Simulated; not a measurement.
Born–Oppenheimer molecular dynamics of Cl2H2OSn (6 atoms, charge 0, multiplicity 1). It starts at the highest image of a converged band. Of that band: Neighbouring images differ by up to 2.4 eV, so the band resolves the path poorly. A vibrational analysis at the climbing image gives one clearly imaginary mode, 1009i cm⁻¹: a first-order saddle point.

These are results of an electronic-structure code, RKS PBE-D4/def2-SVP, not measurements.

| Item | Value |
| --- | --- |
| ensemble | NVE (velocity Verlet) |
| time step | 0.5 fs |
| steps asked | 200 |
| starting velocities drawn for | 300 K |
| seed | 7449 |

First frame:

```xyz
6
Properties=species:S:1:pos:R:3
Sn 0.262 0.096 -0.340
O 0.799 0.179 1.723
H 0.584 -0.633 2.232
H 1.863 -0.069 0.421
Cl -1.128 1.976 -0.779
Cl -1.122 -1.832 -0.552
```

Task: What does the run give?

Result: The run went to its last step.

```yaml
steps_done: 200
time_covered: 100 fs
mean_temperature_over_the_second_half: 2504 K
spread_of_the_potential_energy_over_the_second_half: 74.8 meV per atom
mean_potential_energy_of_the_second_half_above_the_start: -190.7 meV per atom
```

The conserved energy wandered by up to 5.6 meV per atom (net -0.4 meV per atom), which is poor conservation. The kinetic energy rose, since the run started high on the potential surface and went downhill. It ends in pieces (Cl2Sn + H2O), so much of that is their flight and rotation, not heat. A run of 0.1 ps of so small a system gives no equilibrium averages. The orbitals stay closed-shell, which can raise the energy where a bond breaks towards radicals; this wasn't checked here.

Task: What happens to the structure?

Result: Between its relaxed ends the band would form O2–H4 and break Sn1–H4. These pairs go: O2–H4 1.70 → 1.13 Å, Sn1–H4 1.78 → 3.20 Å. In the last frame they stand as after the step (other bonds may differ from the relaxed reactants and products). These pairs come and go: their bonding changes 16 times, last at 94 of 100 fs, so the outcome isn't settled. Also parted: Sn1–O2 2.13 → 4.19 Å. It ends as Cl2Sn + H2O. Pairs count as bonded within 1.25 times the sum of covalent radii (0.12 Å more for H–H). Another seed would give other details.

Task: How do temperature and energy run in time?

Result: 
| time (fs) | T (K) | potential energy less start (eV) | conserved less start (meV/atom) |
| --- | --- | --- | --- |
| 0.0 | 300 | 0.000 | 0.00 |
| 3.0 | 281 | 0.010 | 0.03 |
| 6.0 | 261 | 0.020 | 0.04 |
| 9.0 | 268 | 0.017 | 0.00 |
| 12.0 | 252 | 0.025 | 0.05 |
| 15.0 | 308 | -0.004 | 0.07 |
| 18.0 | 639 | -0.174 | 0.15 |
| 21.0 | 1983 | -0.870 | 0.01 |
| 24.0 | 1493 | -0.596 | 3.40 |
| 27.0 | 2674 | -1.229 | -0.27 |
| 30.0 | 1513 | -0.624 | 0.46 |
| 33.0 | 4009 | -1.934 | -2.72 |
| 36.0 | 3790 | -1.832 | -4.66 |
| 39.0 | 2181 | -0.970 | 0.41 |
| 42.0 | 2678 | -1.228 | 0.29 |
| 45.0 | 2819 | -1.299 | 0.67 |
| 48.0 | 3690 | -1.759 | -0.97 |
| 51.0 | 1852 | -0.799 | 0.53 |
| 54.0 | 4183 | -2.023 | -2.57 |
| 57.0 | 3695 | -1.779 | -4.00 |
| 60.0 | 2132 | -0.945 | 0.41 |
| 63.0 | 2502 | -1.138 | 0.13 |
| 66.0 | 2363 | -1.063 | 0.65 |
| 69.0 | 3232 | -1.522 | -1.05 |
| 72.0 | 1412 | -0.572 | 0.49 |
| 75.0 | 3513 | -1.681 | -3.20 |
| 78.0 | 3179 | -1.520 | -5.25 |
| 81.0 | 1387 | -0.559 | 0.52 |
| 84.0 | 2309 | -1.039 | 0.01 |
| 87.0 | 1190 | -0.431 | 4.96 |
| 90.0 | 2419 | -1.096 | -0.15 |
| 93.0 | 1345 | -0.537 | 0.54 |
| 96.0 | 3209 | -1.537 | -5.53 |
| 99.0 | 3423 | -1.638 | -3.85 |

The run took 3.4 min on 2 threads of Arm Neoverse V2, with other jobs on the host, peak memory 0.12 GiB.
